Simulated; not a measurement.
Species: the copernicium ion Cn12+. Configuration: [Rn] 5f13 6d1 (not the ground configuration). All-electron calculation, scalar-relativistic Kohn-Sham, PBE, spin-polarised, spherical densities, finite nucleus; open shells are filled with parallel spins first (spin-orbit coupling, left out, can overturn this in heavy ions); Fermi nuclear charge, rms radius 6.07 fm (estimated from 0.836 A^(1/3) + 0.57 fm). Program: a radial shooting solver on a logarithmic mesh with Libxc functionals.

Radial electron density D(r) = 4 pi r^2 rho(r):

```
   r/bohr * D(r) (the largest magnitude, 234, reaches the edge; | marks zero)
  0.00092 |              *
 0.001063 |                *
 0.001227 |                  *
 0.001429 |                     *
  0.00165 |                        *
 0.001905 |                           *
   0.0022 |                              *
 0.002541 |                                *
 0.002935 |                                   *
 0.003389 |                                     *
 0.003914 |                                       *
 0.004521 |                                        *
 0.005221 |                                         *
 0.006029 |                                        *
 0.006963 |                                       *
 0.008042 |                                     *
 0.009287 |                                    *
  0.01073 |                                  *
  0.01239 |                                  *
  0.01442 |                                   *
  0.01665 |                                      *
  0.01923 |                                          *
  0.02221 |                                               *
  0.02565 |                                                    *
  0.02963 |                                                      *
  0.03421 |                                                     *
  0.03951 |                                                  *
  0.04563 |                                              *
   0.0527 |                                           *
  0.06086 |                                           *
  0.07029 |                                                *
  0.08118 |                                                    *
  0.09375 |                                                      *
   0.1083 |                                                  *
    0.125 |                                          *
   0.1456 |                                     *
   0.1681 |                                     *
   0.1942 |                                         *
   0.2242 |                                         *
    0.259 |                                    *
   0.2991 |                          *
   0.3454 |                   *
   0.3989 |                *
   0.4606 |                 *
    0.532 |                *
   0.6144 |              *
   0.7096 |          *
   0.8195 |       *
   0.9464 |     *
    1.093 |   *
    1.262 | *
    1.469 |*
    1.697 *
     1.96 *
    2.263 *
    2.614 *
    3.019 *
    3.486 *
```

D(r) has 5 maxima, at r = 0.00522, 0.0311, 0.0908, 0.212, 0.487 bohr, and minima at 0.0122, 0.0553, 0.154, 0.409 bohr, inside which lie 1.77, 10.51, 30.18, 63.01 electrons.

Cost: the calculation behind this took 0.33 s on one thread (processor not recorded).
